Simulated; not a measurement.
## Ligand exchange: CHBrI2 + GeH(CH3)3 → CH2I2 + Ge(CH3)3Br

Species: CHBrI2 (bromodiiodomethane) `BrC(I)I`, singlet; GeH(CH3)3, singlet; CH2I2 (diiodomethane) `ICI`, singlet; Ge(CH3)3Br (bromotrimethylgermane), singlet. The partners trade Br for H: C–Br and Ge–H bonds give way to C–H and Ge–Br.

Shapes, held fixed at every level: PBE0-D4/def2-TZVP. Programs: an electronic-structure code. The zero-point and thermal change to 298 K, harmonic and unscaled (PBE0-D4/def2-TZVP), is +9.3 kJ/mol.

| level | kind | ΔH(298 K) (kJ/mol) | less CCSD(T)/def2-TZVPP |
| --- | --- | --- | --- |
| HF/def2-SVP | Hartree–Fock | -208.6 | -30.2 |
| BHLYP-D4/def2-TZVPP | global hybrid | -189.9 | -11.5 |
| PBE0-D4/def2-TZVPP | global hybrid | -181.0 | -2.6 |
| wB97X-V/def2-TZVPP | range-separated hybrid | -181.7 | -3.3 |
| B2PLYP/def2-TZVPP | double hybrid | -179.8 | -1.4 |
| MP2/def2-SVP | perturbation theory | -180.3 | -1.9 |
| CCSD/def2-TZVPP | coupled cluster or CI | -183.2 | -4.8 |
| CCSD(T)/def2-TZVPP | coupled cluster or CI | -178.4 | 0.0 |

The highest level, CCSD(T)/def2-TZVPP, gives ΔH(298 K) = -178.4 kJ/mol; the levels span -208.6 to -178.4. The column of differences is taken from that level and isn't an error. No measured value is set beside it here. For atoms past krypton def2 sets carry core potentials with scalar relativity. Relativity is left out for Br, Ge. Outer-core shells of Br, Ge, I are correlated, in sets that cover them unevenly.

Timing: 28 timed runs behind this (inputs of 5 to 14 atoms) needed 2.4 s to 4.8 min of wall time each (median 7.3 s), on 2 to 4 threads of AMD EPYC 7R13 or Intel Xeon Platinum 8488C (where recorded), plus one NVIDIA H100 GPU for 7 of the runs. Some hosts and some GPUs were shared, and the program was a development build.
